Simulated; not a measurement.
Cm+, configuration [Rn] 5f8 7s1 (not the ground configuration).

All-electron calculation, scalar-relativistic Kohn-Sham, r2SCAN, spin-polarised, spherical densities, finite nucleus; open shells are filled with parallel spins first (spin-orbit coupling, left out, can overturn this in heavy ions); meta-GGA in the generalised Kohn-Sham scheme; Fermi nuclear charge, rms radius 5.8153 fm. Program: a radial shooting solver on a logarithmic mesh with Libxc functionals.

Energy parts (eV):
total: -849078.30
kinetic: 1016094.17
electron-nucleus: -2164960.42
Hartree: 313675.68
exchange-correlation: -13887.73

Orbitals (lengths in bohr, moments of r in powers of bohr; <r^-3> diverges for s and p1/2; r(90%) holds 90 % of the orbital's charge):
\begin{tabular}{lrrrrrr}
orbital & occ. & eigenvalue (eV) & r(90%) & <r^2> & <1/r> & <r^-3> \\ \hline
1s up & 1 & -128844.5 & 0.0238 & 0.0002317 & 132.6 & - \\
1s down & 1 & -128844.5 & 0.0238 & 0.0002317 & 132.6 & - \\
2s down & 1 & -24534.03 & 0.0841 & 0.003440 & 31.31 & - \\
2s up & 1 & -24534.03 & 0.0841 & 0.003440 & 31.31 & - \\
2p up & 3 & -20073.65 & 0.0830 & 0.003149 & 25.51 & 57080 \\
2p down & 3 & -20073.65 & 0.0830 & 0.003149 & 25.52 & 57080 \\
3s up & 1 & -6298.909 & 0.204 & 0.02202 & 11.51 & - \\
3s down & 1 & -6297.938 & 0.204 & 0.02202 & 11.51 & - \\
3p up & 3 & -5069.212 & 0.215 & 0.02403 & 9.888 & 14110 \\
3p down & 3 & -5068.190 & 0.215 & 0.02403 & 9.889 & 14110 \\
3d up & 5 & -4066.598 & 0.203 & 0.02011 & 9.115 & 1501 \\
3d down & 5 & -4065.822 & 0.203 & 0.02011 & 9.116 & 1501 \\
4s up & 1 & -1657.008 & 0.427 & 0.1006 & 5.030 & - \\
4s down & 1 & -1656.550 & 0.427 & 0.1007 & 5.028 & - \\
4p up & 3 & -1254.629 & 0.466 & 0.1186 & 4.383 & 3797 \\
4p down & 3 & -1254.339 & 0.466 & 0.1187 & 4.381 & 3793 \\
4d up & 5 & -871.2519 & 0.494 & 0.1289 & 3.955 & 371.9 \\
4d down & 5 & -870.8870 & 0.494 & 0.1289 & 3.954 & 371.6 \\
4f up & 7 & -474.6558 & 0.505 & 0.1251 & 3.612 & 84.43 \\
4f down & 7 & -473.8570 & 0.504 & 0.1250 & 3.611 & 84.39 \\
5s up & 1 & -380.3437 & 0.869 & 0.4247 & 2.283 & - \\
5s down & 1 & -377.6204 & 0.866 & 0.4217 & 2.294 & - \\
5p up & 3 & -254.4895 & 0.988 & 0.5423 & 1.960 & 922.7 \\
5p down & 3 & -250.6601 & 0.983 & 0.5379 & 1.972 & 936.4 \\
5d up & 5 & -126.5404 & 1.17 & 0.7422 & 1.641 & 75.32 \\
5d down & 5 & -121.8170 & 1.17 & 0.7379 & 1.650 & 76.54 \\
6s up & 1 & -61.5222 & 1.93 & 2.058 & 0.9768 & - \\
6s down & 1 & -57.6153 & 1.97 & 2.130 & 0.9568 & - \\
6p up & 3 & -31.4568 & 2.46 & 3.250 & 0.7623 & 144.6 \\
6p down & 3 & -28.8036 & 2.51 & 3.366 & 0.7435 & 134.4 \\
5f up & 7 & -10.8820 & 2.04 & 1.978 & 1.070 & 8.188 \\
7s up & 1 & -9.6557 & 5.27 & 14.96 & 0.3396 & - \\
7s down & 0 & -7.3760 & 5.73 & 17.19 & 0.3233 & - \\
5f down & 1 & -6.3728 & 2.23 & 2.333 & 1.034 & 7.745 \\
\end{tabular}

The highest occupied level is 5f down at -6.373 eV. The configuration is held as typed, so some empty levels lie below it. The density falls to 0.001 e/bohr^3 at r = 4.49 bohr. Summed over all electrons, <r^2> = 71.03 bohr^2, which gives a Langevin (diamagnetic) susceptibility term of -56.3 x 10^-6 cm^3/mol. The spin density at the nucleus is 230.9 e/bohr^3 (1s 1.2, 2s -1.1, 3s -30.3, 4s 39.5, 5s -124.3, 6s 112.1, 7s 234.1). The electron density at the nucleus is 9.647e+06 e/bohr^3 (large components only). Spin moment in Bohr magnetons: 7.

Time and hardware: the calculation behind this took 0.44 s of wall time on one thread (processor not recorded).
